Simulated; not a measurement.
Species: Sm31+. Configuration: [Ar] 3d10 4s2 4p1 (the NIST ground configuration). Calculated with a radial shooting solver on a logarithmic mesh with Libxc functionals: scalar-relativistic Kohn-Sham, exchange-only PBE, spin-polarised, spherical densities, finite nucleus; open shells are filled with parallel spins first (spin-orbit coupling, left out, can overturn this in heavy ions); Fermi nuclear charge, rms radius 5.0819 fm.

X-ray form factor f0, the Fourier transform of the density (f0(0) = 31):

sin(theta)/lambda (1/angstrom),f0 (electrons)
0.05,30.961
0.1,30.843
0.15,30.649
0.2,30.381
0.25,30.043
0.3,29.641
0.4,28.667
0.5,27.507
0.6,26.218
0.8,23.453
1,20.701
1.25,17.551
1.5,14.820
2,10.568

Time and hardware: the calculation behind this took 0.15 s (wall time) on one thread (processor not recorded).
